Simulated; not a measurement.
Coupled-cluster diagnostics for [Mn(H2O)(CN)5]- (C5H2MnN5O⁻).

Geometry of the quartet (PBE-D4/def2-SVP):

```xyz
14

Mn   -0.2661   -0.0488   -0.0010
O     1.4790    1.1502   -0.3910
H     1.9978    0.4870   -0.8994
H     1.8752    1.1225    0.5088
C    -1.7085   -1.2203    0.4020
N    -2.5987   -1.9549    0.6564
C    -0.9688    0.3671   -1.7917
N    -1.3381    0.6413   -2.8795
C     0.6283   -0.3662    1.7555
N     1.2963   -0.4307    2.7272
C    -1.1877    1.5123    0.7652
N    -1.6908    2.4778    1.2232
C     0.8446   -1.5079   -0.7902
N     1.6376   -2.2295   -1.2855
```

Correlated methods freeze 16 core orbitals; core or outer-core shells of Mn are correlated, in sets that lack core-valence functions.

Geometry of the charge -1 doublet (PBE-D4/def2-SVP):

```xyz
14

Mn    0.100   -0.267    0.030
O     0.107    1.740   -0.771
H     0.072    2.234    0.078
H    -0.819    1.767   -1.099
C    -0.030   -1.975    0.806
N    -0.120   -3.049    1.299
C     2.015   -0.120    0.363
N     3.175    0.019    0.552
C    -1.838   -0.164   -0.359
N    -2.958    0.066   -0.663
C     0.407   -0.963   -1.764
N     0.586   -1.340   -2.872
C    -0.252    0.668    1.740
N    -0.445    1.384    2.661
```

Problem. Estimate the CCSD(T) correlation energy, the shares of MP2 and (T), T1 and the reference's ⟨S²⟩ for: charge -1, quartet, own geometry in def2-SVP; charge -1, doublet, own geometry in def2-SVP; and the rough time on 2 threads of AMD EPYC 7R13 on a shared host and a share (18 GiB) of an NVIDIA H100 80GB HBM3.

Solution. 
| state | basis | correlation (eV) | MP2 share (%) | (T) share (%) | T1 | ⟨S²⟩ (pure) | wall time | remarks |
| --- | --- | --- | --- | --- | --- | --- | --- | --- |
| charge -1, quartet, own geometry | def2-SVP | -57.128 | 91.0 | 4.7 | 0.047 | 5.22 (3.75) | 31 s | spin-contaminated |
| charge -1, doublet, own geometry | def2-SVP | -59.048 | 92.1 | 5.5 | 0.039 | 2.34 (0.75) | 25 s | flagged by the program, spin-contaminated |
Customary marks for T1 are 0.02 (closed shells), 0.045 (open shells) and about 0.05 (3d metals). T1 exceeds 0.02 in 2 of 2 rows and 0.045 in 1; the higher it lies, the less the single-reference result can be trusted.
